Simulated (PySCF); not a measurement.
Ga(H)2(F)(NH3) (FGaH5N), SMILES N.[F][GaH2] (of its parts, which are bonded in the computed structure), neutral, multiplicity 1.

Geometry: PBE0-D3(BJ)/def2-SVP.

Method: PySCF with HF/def2-TZVPD.

Symmetry labels are those of the subgroup Cs that the program uses (full group Cs).

### Question
List the valence orbital energies around the gap with their symmetry. (The exact figures need the calculation; the answer reports its results.)

### Answer

| orbital | symmetry | energy (eV) |
|---|---|---|
| HOMO−7 | A' | -19.52 |
| HOMO−6 | A" | -19.51 |
| HOMO−5 | A' | -17.46 |
| HOMO−4 | A' | -15.35 |
| HOMO−3 | A" | -15.24 |
| HOMO−2 | A' | -14.73 |
| HOMO−1 | A' | -12.78 |
| HOMO | A" | -11.10 |
| LUMO | A' | 1.35 |
| LUMO+1 | A' | 2.12 |
| LUMO+2 | A' | 2.56 |
| LUMO+3 | A" | 2.86 |
